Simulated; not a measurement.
Reactions of C2H10Si3, SMILES `C=C[SiH]([SiH3])[SiH3]`.

Isolated molecules relaxed with PBE0-D4/def2-TZVP; ΔE leaves out vibrations. CCSD(T)/CBS adds triple-zeta CCSD(T) − MP2 to the extrapolated MP2 energy (def2 sets, frozen cores). This one scheme is used for every species. Double bonds are as drawn, so ΔE can hold a change between cis and trans. Functionals use def2-TZVPP. Elements past krypton have def2 core potentials. For Te outer-core shells are correlated without core-valence functions, which leaves a few kJ/mol of doubt a bond. Each species was taken in one conformer, which may not be the lowest.

```csv
reaction,B2PLYP (kJ/mol)
`C=C[SiH]([SiH3])[SiH3]` + `[CH3][Al]([F])[SH]` → `[CH3][Al]([F])[S][SiH3]` + `C=C[SiH2][SiH3]`,-53
`C=C[SiH]([SiH3])[SiH3]` + `NC(O)(O)F` → `OC(O)(F)N[SiH3]` + `C=C[SiH2][SiH3]`,-37
`C=C[SiH]([SiH3])[SiH3]` + `NC(N)O` → `NC(O)N[SiH3]` + `C=C[SiH2][SiH3]`,-43
`C=C[SiH]([SiH3])[SiH3]` + `O=CCB(F)F` → `O=C[SiH]([SiH3])[SiH3]` + `C=CCB(F)F`,37
`C=C[SiH]([SiH3])[SiH3]` + `[OH][Al]1[CH2][NH]1` → `C=C[Si](O)([SiH3])[SiH3]` + `[CH2]1[NH][AlH]1`,46
`C=C[SiH]([SiH3])[SiH3]` + `CC[TeH]` → `CC[Te][SiH3]` + `C=C[SiH2][SiH3]`,-53
`C=C[SiH]([SiH3])[SiH3]` + `OCO` → `C=COCO` + `[SiH3][SiH2][SiH3]`,50
`C=C[SiH]([SiH3])[SiH3]` + NH₃ → `N[SiH]([SiH3])[SiH3]` + `C=C`,-36
`C=C[SiH]([SiH3])[SiH3]` + `O/C=C\F` → `F[SiH]([SiH3])[SiH3]` + `C=C/C=C\O`,-193
`C=C[SiH]([SiH3])[SiH3]` + `OB(F)F` → `FB(F)O[SiH3]` + `C=C[SiH2][SiH3]`,-86
```

Problem. Give the CCSD(T)/CBS values in the same order. (Best estimate.)

Solution. The program gave: -53, -34, -38, 36, 46, -53, 58, -32, -190, -79 kJ/mol.

Largest T1 diagnostic: 0.016, for `O=C[SiH]([SiH3])[SiH3]`.

Wall times of runs on species here (4 to 16 atoms): PBE0-D4/def2-TZVPP single point (27 runs), 0.46 to 6 s each on 2 to 4 threads, plus one NVIDIA H100 GPU for 2 of the runs; PBE0-D4/def2-TZVP vibrational analysis (19 runs), 7.5 s to 5.2 min each on 2 to 4 threads, plus one NVIDIA H100 GPU for one of the runs. They ran on various AMD EPYC, Arm Neoverse and Intel Xeon processors (where recorded). Some hosts and some GPUs were shared with other jobs. The program was a development build.
